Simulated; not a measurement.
Question: The mean radii <r> (bohr) of the occupied orbitals of an atom or ion are listed with their occupations. All-electron calculation, scalar-relativistic Kohn-Sham, BLYP, spin-polarised, spherical densities, finite nucleus; Fermi nuclear charge, rms radius of each element as measured or else 0.836 A^(1/3) + 0.57 fm. Program: a radial shooting solver on a logarithmic mesh with Libxc functionals.

| orbital | occ. | <r> |
|---|---|---|
| 1s down | 1 | 0.01051 |
| 1s up | 1 | 0.01051 |
| 2s up | 1 | 0.04408 |
| 2s down | 1 | 0.04408 |
| 2p up | 3 | 0.04358 |
| 2p down | 3 | 0.04358 |
| 3s up | 1 | 0.1147 |
| 3s down | 1 | 0.1147 |
| 3p up | 3 | 0.1231 |
| 3p down | 3 | 0.1231 |
| 3d up | 5 | 0.1133 |
| 3d down | 5 | 0.1133 |
| 4s up | 1 | 0.2449 |
| 4s down | 1 | 0.2449 |
| 4p up | 3 | 0.2720 |
| 4p down | 3 | 0.2720 |
| 4d up | 5 | 0.2808 |
| 4d down | 5 | 0.2808 |
| 4f up | 7 | 0.2679 |
| 4f down | 7 | 0.2679 |
| 5s up | 1 | 0.4873 |
| 5s down | 1 | 0.4874 |
| 5p up | 3 | 0.5600 |
| 5p down | 3 | 0.5600 |
| 5d up | 5 | 0.6369 |
| 5d down | 5 | 0.6365 |
| 6s up | 1 | 1.027 |
| 6s down | 1 | 1.020 |
| 6p up | 3 | 1.289 |
| 6p down | 3 | 1.279 |
| 5f up | 7 | 0.8030 |
| 5f down | 7 | 0.7971 |
| 6d up | 5 | 1.826 |

Name the element and its charge. Open shells, if any, are filled with parallel spins first.

Answer: Z = 108, hassium, charge +3: Hs3+ in [Rn] 5f14 6d5. The 1s radius gives Z: for a bare nucleus <r> = (2 gamma + 1)/(2Z) with gamma = sqrt(1 - (Z/c)^2), 0.01033 bohr for Z = 108, and screening makes it slightly larger (0.01051 here). The occupations add up to 105, and the charge is Z minus that.

Timing: the calculation behind this took 0.77 s of wall time on one thread (processor not recorded).
